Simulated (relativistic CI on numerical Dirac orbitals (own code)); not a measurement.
Np5+: N4,5 absorption edge

Computed with this model: Dirac-Coulomb-Breit CI, separate exchange-only KLI orbitals for each configuration, model QED (radiative potential, 1s self-energy scaled to tabulated hydrogen-like ionisation energies), valence Slater integrals scaled by 0.9, multiplet model of core-to-valence dipole absorption; configurations [Rn] 5f2 → [Kr] 4d9 4f14 5s2 5p6 5d10 5f3 6s2 6p6; 10 K; Lorentzian 4.5 eV and Gaussian 0.5 eV FWHM. Energies are those of the free ion, without screening or charge transfer. The branching ratio is the share of the lower-energy edge in the whole absorption, uncertain by about 0.02 where the edges overlap. S is read from ⟨S²⟩ = S(S + 1).

free ion: ground-state S = 0.93, centroid 789.32 eV, branching ratio 0.727. Peaks (eV, height): 777.5 (100), 820.5 (35).

The statistical ratio of this edge is 3/5 = 0.600. Values above it arise where the holes sit mainly in the j = l + 1/2 valence subshell or the ground state has high spin; values below it where core-valence Coulomb terms move weight to the upper edge, as in nearly empty shells. At deep edges of heavy elements the radial integrals of the two core levels differ, which raises the baseline.

Strongest unbroadened transitions for free ion:

```
Energy (eV)  Relative strength
     775.58               26.8
     776.25               22.7
     776.48               51.1
     776.90               25.3
     777.20               35.5
     777.22               81.8
     777.32               95.5
     777.45               26.8
     777.83               22.9
     777.90               65.9
     777.96               53.1
     778.06               23.3
     778.68               34.8
     820.05               25.4
     820.06               31.7
     820.31              100.0
     821.40               33.8
     821.75               22.1
```
